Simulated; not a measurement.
`CC(F)[SiH2][SiH3]` + `O[SiH2]O` → `O[SiH2]O[SiH2][SiH3]` + `CCF`  (ligand exchange at the Si–C bond)

Program: an electronic-structure code. Geometries: PBE0-D4/def2-TZVP. ΔE: electronic, gas phase. CBS: MP2 limit from def2 TZ/QZ plus the TZ coupled-cluster correction, frozen cores. One conformer a species, not always the lowest.

```json
{"species": "`CC(F)[SiH2][SiH3]`", "CCSD(T)/CBS(def2) energy (Eh)": "-759.45274"}
{"species": "`O[SiH2]O`", "CCSD(T)/CBS(def2) energy (Eh)": "-441.92975"}
{"species": "`O[SiH2]O[SiH2][SiH3]`", "CCSD(T)/CBS(def2) energy (Eh)": "-1022.52676"}
{"species": "`CCF`", "CCSD(T)/CBS(def2) energy (Eh)": "-178.90141"}
```

(1) Work out ΔE.

Largest T1 diagnostic among the species: 0.012.

Results:

(1) ΔE = (-1022.52676) + (-178.90141) − (-759.45274) − (-441.92975) = -0.04568 Eh = -28.7 kcal/mol.

In def2-TZVPP, CCSD(T) changes the Hartree–Fock value by +6.1 kcal/mol (the triples alone add +0.9 kcal/mol) and MP2 changes it by +5.7 kcal/mol. From PBE to PBE0 (25 % exact exchange), in def2-TZVPP and without D4, ΔE moves by −1.9 kcal/mol.

Wall times of runs on species here (7 to 14 atoms): PBE0-D4/def2-TZVPP single point (4 runs), 0.9 to 3.5 s each; CCSD(T)/def2-TZVPP single point (4 runs), 9.5 s to 12 min each. They ran on 2 to 4 threads of various Arm Neoverse and Intel Xeon processors (where recorded). Some hosts were shared, so the times are rough. The program was a development build.
